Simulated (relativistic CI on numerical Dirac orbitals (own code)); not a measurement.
**What each ingredient does to the levels of Cm46+**

Base calculation: Dirac-Coulomb-Breit CI, KLI orbitals optimised for each configuration, a model potential for QED, unscaled Slater integrals.

Configuration list (outside the closed core [Ar] 3d10): 4s²4p⁶4d¹⁰4f⁴, 4s²4p⁶4d¹⁰4f³5s, 4s²4p⁵4d¹⁰4f⁵, 4s²4p⁶4d¹⁰4f²5s², 4s4p⁶4d¹⁰4f⁵, 4s²4p⁶4d¹⁰4f²5s5p, 4s²4p⁶4d¹⁰4f³5d, 4s²4p⁶4d¹⁰4f²5p², 4s²4p⁶4d⁹4f³5s², 4s²4p⁶4d¹⁰4f³6s. Levels of other configurations are missing.

Variants: (1) P86 correlation estimate; (2) one mean potential for all configurations; (3) only the first 3 configurations. Shifts of the energy above 4s²4p⁶4d¹⁰4f⁴ ⁵I4, in cm⁻¹, for the lowest level and the first level of each name with at least 55 % of one term (blank where a level changes its place among those of its configuration and J or its character, or is not in the variant):

```
            Level    Base  Δ(1)  Δ(2)  Δ(3)
4s²4p⁶4d¹⁰4f⁴ ⁵I4       0     0     0     0
4s²4p⁶4d¹⁰4f⁴ ⁵I5  114656     0  -257   -11
4s²4p⁶4d¹⁰4f⁴ ³P0  155729    +1  +274   +49
4s²4p⁶4d¹⁰4f⁴ ⁵F1  156306     0  -163   -15
4s²4p⁶4d¹⁰4f⁴ ⁵D1  260798    +1    -1   +16
4s²4p⁶4d¹⁰4f⁴ ³P1  320008    +1  -336   -14
4s²4p⁶4d¹⁰4f⁴ ³M9  325659     0  -352   -20
4s²4p⁶4d¹⁰4f⁴ ³L8  328254     0  -355   -19
```

At this charge energies of transitions that change n are usually good to better than 1 %, and those within a shell (Δn = 0) to a few per cent.

Ionisation energy from the two ground configurations alone: base 2344.47 eV; P86 correlation estimate 2346.71 eV. The NIST ASD value (theoretical) is 2320 eV.

LS names give the leading component of a level, which can be under half, so a name can repeat, a term be missing and a line seem to break the LS rules.

Time and hardware: 4 timed runs behind this took 0.65 to 1.4 s of wall time each, on one thread (processor not recorded).
